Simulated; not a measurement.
Results of a calculation; reference values are marked as such.
Task: The mean radii <r> (bohr) of the occupied orbitals of an atom or ion are listed with their occupations. Level of theory: Dirac Kohn-Sham, PBE, spin-unpolarised, spherical densities, point nucleus (a radial shooting solver on a logarithmic mesh with Libxc functionals).

orbital  occ.      <r>
1s1/2       2  0.01320
2s1/2       2  0.05461
2p1/2       2  0.04411
2p3/2       4  0.05461
3s1/2       2   0.1422
3p1/2       2   0.1334
3p3/2       4   0.1522
3d3/2       4   0.1310
3d5/2       6   0.1365
4s1/2       2   0.3067
4p1/2       2   0.3044
4p3/2       4   0.3399
4d3/2       4   0.3341
4d5/2       6   0.3444
4f5/2       6   0.3269
4f7/2       8   0.3317
5s1/2       2   0.5936
5p1/2       2   0.6058

Name the element and its charge. Open shells, if any, fill j = l - 1/2 first.

Result: Z = 94, plutonium, charge +30: Pu30+ in [Kr] 4d10 4f14 5s2 5p2. The 1s radius gives Z: for a bare nucleus <r> = (2 gamma + 1)/(2Z) with gamma = sqrt(1 - (Z/c)^2), 0.01306 bohr for Z = 94, and screening makes it slightly larger (0.01320 here). The occupations add up to 64, and the charge is Z minus that.

Timing: the run behind this took 0.21 s on one thread of Arm Neoverse N1. The host was shared with other jobs.
